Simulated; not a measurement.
K+, 18 electrons, occupied as [Ne] 3s1.75 3p6 4p0.25 (fractional occupations, a model configuration).

Calculated with a radial shooting solver on a logarithmic mesh with Libxc functionals: scalar-relativistic Kohn-Sham, LDA (Slater exchange, Perdew-Wang correlation), spin-polarised, spherical densities, point nucleus; open shells are filled with parallel spins first.

Energy parts (hartree):
| part | energy |
|---|---|
| total | -600.04832 |
| kinetic | 603.25528 |
| electron-nucleus | -1424.07995 |
| Hartree | 252.33329 |
| exchange-correlation | -31.55694 |

Orbitals (lengths in bohr, moments of r in powers of bohr; <r^-3> diverges for s and p1/2; r(max) is where P^2 peaks):
orbital	occ.	eigenvalue (hartree)	r(max)	<r^4>	<r^2>	<r^-3>
1s up	1	-129.3861	0.05315	0.0002031	0.008877	-
1s down	1	-129.3824	0.05315	0.0002031	0.008878	-
2s up	1	-13.28100	0.3190	0.05743	0.1794	-
2s down	1	-13.27717	0.3190	0.05739	0.1794	-
2p up	3	-10.62671	0.2625	0.04917	0.1530	154.6
2p down	3	-10.62287	0.2625	0.04912	0.1529	154.7
3s up	1	-1.60845	1.072	5.549	1.834	-
3s down	0.75	-1.59678	1.073	5.587	1.839	-
3p up	3	-1.00046	1.145	9.876	2.342	15.20
3p down	3	-0.98994	1.146	9.962	2.353	15.13
4p up	0.25	-0.18227	4.432	1353	29.53	1.122
4p down	0	-0.17189	4.441	1459	30.45	1.114

The highest occupied level is 4p up at -4.960 eV. The density falls to 0.001 e/bohr^3 at r = 3.40 bohr. Summed over all electrons, <r^2> = 25.98 bohr^2, which gives a Langevin (diamagnetic) susceptibility term of -20.6 x 10^-6 cm^3/mol. Spin moment in Bohr magnetons: 0.5.

Time and hardware: the run behind this took 0.16 s (wall time) on one thread (processor not recorded).
